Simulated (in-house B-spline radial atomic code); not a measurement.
Ionisation energies with and without relativity, with size and susceptibility from the Dirac run. Dirac energy differences include first-order Breit, QED and recoil terms. NIST's values go from ground level to ground level; the uncertainty of those that are theory runs from under 0.1 % in few-electron ions to several per cent in heavy many-electron ones. Computed with an all-electron radial atomic-structure program (B-spline basis): non-relativistic Hartree-Fock and Dirac-Hartree-Fock, averages of the configuration (point nuclei without relativity, finite nuclei with it).

```csv
ion,configuration,configuration after,ionisation non-relativistic (eV),ionisation Dirac Breit and QED (eV),tabulated value (eV),tabulated kind,radius at density 0.001 (bohr),diamagnetic susceptibility (10⁻⁶ cm³/mol)
Bi2+,[Xe] 4f14 5d10 6s2 6p1,[Xe] 4f14 5d10 6s2,22.59,23.09,25.57075,measured,3.966,-39.587
Po2+,[Xe] 4f14 5d10 6s2 6p2,[Xe] 4f14 5d10 6s2 6p1,24.52,25.07,27.3,semi-empirical,4.05,-41.819
At2+,[Xe] 4f14 5d10 6s2 6p3,[Xe] 4f14 5d10 6s2 6p2,26.46,27.08,26.58,semi-empirical,4.059,-43.429
Rn2+,[Xe] 4f14 5d10 6s2 6p4,[Xe] 4f14 5d10 6s2 6p3,?,?,?,semi-empirical,?,?
Fr2+,[Xe] 4f14 5d10 6s2 6p5,[Xe] 4f14 5d10 6s2 6p4,30.42,31.18,33.5,semi-empirical,3.988,-45.418
Ra2+,[Xe] 4f14 5d10 6s2 6p6,[Xe] 4f14 5d10 6s2 6p5,32.43,33.29,31,tabulated theory,3.934,-45.99
Ac2+,[Rn] 7s1,[Xe] 4f14 5d10 6s2 6p6,15.12,16.60,17.436,semi-empirical,4.602,-54.848
Th2+,[Rn] 5f1 6d1,[Rn] 5f1,17.78,16.61,18.32,semi-empirical,4.167,-50.204
Pa2+,[Rn] 5f2 6d1,[Rn] 5f2,?,?,?,semi-empirical,?,?
U2+,[Rn] 5f4,[Rn] 5f3,?,?,?,measured,?,?
Np2+,[Rn] 5f5,[Rn] 5f4,23.37,17.28,19.7,semi-empirical,3.782,-45.487
Pu2+,[Rn] 5f6,[Rn] 5f5,24.71,18.26,21.1,semi-empirical,3.731,-44.876
Am2+,[Rn] 5f7,[Rn] 5f6,26.01,19.20,21.7,semi-empirical,3.683,-44.258
```

Problem. Fill in the row of Rn2+.

Solution. ionisation non-relativistic (eV): 28.43; ionisation Dirac Breit and QED (eV): 29.12; tabulated value (eV): 29.4; radius at density 0.001 (bohr): 4.033; diamagnetic susceptibility (10⁻⁶ cm³/mol): -44.591.

Problem. Fill in the row of Pa2+.

Solution. ionisation non-relativistic (eV): 18.06; ionisation Dirac Breit and QED (eV): 16.92; tabulated value (eV): 18.6; radius at density 0.001 (bohr): 4.122; diamagnetic susceptibility (10⁻⁶ cm³/mol): -49.77.

Problem. Fill in the row of U2+.

Solution. ionisation non-relativistic (eV): 21.99; ionisation Dirac Breit and QED (eV): 16.23; tabulated value (eV): 19.8; radius at density 0.001 (bohr): 3.834; diamagnetic susceptibility (10⁻⁶ cm³/mol): -46.076.

Time and hardware: 52 timed runs behind this took 0.09 to 2.6 s of wall time each (median 0.78 s), on one thread (processor not recorded).
